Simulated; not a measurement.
Reactions of `CN[SiH2]S`.

Computed with an electronic-structure code on PBE0-D4/def2-TZVP structures; ΔE is electronic, products minus reactants. CCSD(T)/CBS adds triple-zeta CCSD(T) − MP2 to the extrapolated MP2 energy (def2 sets, frozen cores). This one scheme is used for every species. Functionals use def2-TZVPP. B3LYP here is the variant with VWN-RPA as its local correlation; programs differ in this. Open shells (•) are unrestricted, without spin–orbit coupling. def2 core potentials past Kr. For Sb, Te outer-core shells are correlated without core-valence functions, which leaves a few kJ/mol of doubt a bond. One conformer a species, not always the lowest.

| reaction | HF/CBS(def2) (kJ/mol) | B3LYP-D4 (kJ/mol) | CCSD(T)/CBS(def2) (kJ/mol) |
| --- | --- | --- | --- |
| `CN[SiH2]S` → `C[NH]`• + `[SiH2]S`• | 306 | 400 | 430 |
| `CN[SiH2]S` + `NC([SiH3])=S` → `[SiH3][SiH2]S` + `CNC(N)=S` | 31 | 31 | 38 |
| `CN[SiH2]S` + H₂Te → `S[SiH2][TeH]` + CH₃NH₂ | 4 | -4 | -9 |
| `CN[SiH2]S` → `[SiH3]S` + `C=N` | 155 | 174 | 179 |
| `CN[SiH2]S` + `O[SiH2]S[SiH2]F` → `CO[SiH2]S[SiH2]F` + `N[SiH2]S` | 13 | 14 | 19 |
| `CN[SiH2]S` → `NC[SiH2]S` | 73 | 65 | 64 |
| `CN[SiH2]S` + `BN` → `BN[SiH2]NC` + H₂S | 1 | 8 | 6 |
| `CN[SiH2]S` → `NC([SiH3])S` | 181 | 164 | 164 |
| `CN[SiH2]S` → `[SiH3]NCS` | 111 | 106 | 111 |
| `CN[SiH2]S` + `[OH][SbH][OH]` → `[OH][Sb]([OH])[SiH2]S` + CH₃NH₂ | 48 | 17 | 20 |

Largest T1 diagnostic: 0.018, for `NC([SiH3])=S`.

Wall times of runs on species here: CCSD(T)/def2-TZVPP single point (22 runs), 0.3 s to 4.5 min each. They ran on 2 to 4 threads of various AMD EPYC, Arm Neoverse and Intel Xeon processors (where recorded), plus one NVIDIA H100 GPU for one of the runs. Some shared hosts and GPUs; development build.
